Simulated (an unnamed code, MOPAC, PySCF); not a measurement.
Dimer: CHN (SMILES C#N) (first 3 atoms) with GeH4 (SMILES [GeH4]); geometry from B3LYP-D3(BJ)/def2-TZVP, rigid monomers moved along the line of their centres of mass till H3···H8 is 4.03 Å.
(charge 0, multiplicity 1):
```xyz
8

C     -0.1556    -0.0408     0.5189
N     -0.3097     0.4319    -0.5140
H     -0.0117    -0.4775     1.4829
Ge     0.2525    -0.0651     6.5218
H     -0.3988     1.1697     5.8832
H     -0.6627    -0.6427     7.6080
H      1.6174     0.3064     7.1137
H      0.4590    -1.1318     5.4279
```

Counterpoise-corrected where a basis set is named; no monomer relaxation. Rows marked so take none.

Cores are frozen in the correlated methods. Filled d and f shells under p-block atoms count as core. CBS(a, b) extrapolates the correlation energy as X⁻³ and adds the Hartree–Fock energy of set b. Rows in 3-21G, 6-31G* carry no dispersion term and start afresh at each structure (6-31G* with six Cartesian d functions); the Pople sets are all-electron and without relativity. The state reached by AM1, PM7 isn't checked; PM7 holds dispersion and hydrogen-bond terms.

The values were computed with the unnamed code; MOPAC for AM1, PM7 (differences of heats of formation); PySCF for 3-21G rows, 6-31G* rows, the dispersion terms. Values without a source in brackets are computed.

Other levels give for the interaction energy: PBE/def2-TZVPPD -0.11; B3LYP/def2-TZVPPD -0.05; B3LYP-D3(BJ)/def2-TZVPPD -0.17; wB97M-V/def2-TZVPPD -0.16; MP2/CBS(aug-cc-pVDZ, aug-cc-pVTZ) + ΔCCSD(T)/aug-cc-pVDZ -0.16 kcal/mol.

### Question
What do these common cheap choices give for the same quantity: AM1, PM7, HF/3-21G (no counterpoise), HF/6-31G*, HF/6-31G* (no counterpoise), BP86/6-31G* (no counterpoise), B3LYP/6-31G*, B3LYP/6-31G* (no counterpoise)?

### Answer
AM1 0.00; PM7 0.01; HF/3-21G (no counterpoise) -0.09; HF/6-31G* -0.08; HF/6-31G* (no counterpoise) -0.09; BP86/6-31G* (no counterpoise) -0.03; B3LYP/6-31G* -0.04; B3LYP/6-31G* (no counterpoise) -0.06 kcal/mol. They span -0.09 to 0.01 kcal/mol.
